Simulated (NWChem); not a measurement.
Species: CH₆AlFO; SMILES of its parts CO.[F][AlH2]

```xyz
10

Al     0.6759    -0.8047    -0.0089
H      1.3977    -0.3739    -1.3656
H      1.4796    -1.2267     1.2942
F     -0.8562    -1.5266    -0.1934
C     -0.0899     2.1474    -0.1421
O     -0.3028     0.8695     0.4489
H     -0.2283     2.1111    -1.2333
H      0.9443     2.4380     0.0780
H     -0.7712     2.8834     0.3072
H     -1.2140     0.5567     0.3220
```
Atoms are numbered in this order, from 1.

All runs: NWChem. Pople sets run with spherical d functions. The geometry was optimised at PBE0/def2-SVP. Atomic charges in e: unrestrained fits to the electrostatic potential beside Mulliken populations; buried atoms are poorly determined by the fit.

For level Hartree-Fock/6-31G*:

- Mulliken Al1: 0.97
- Mulliken F4: -0.64
- Mulliken C5: -0.18
- Mulliken O6: -0.82

### Question
How do the values read with level B3LYP/def2-SVP instead?

### Answer
The Mulliken Al1 is 0.72, the Mulliken F4 is -0.44 and the Mulliken C5 comes out as 0.16. The Mulliken O6 is -0.33.
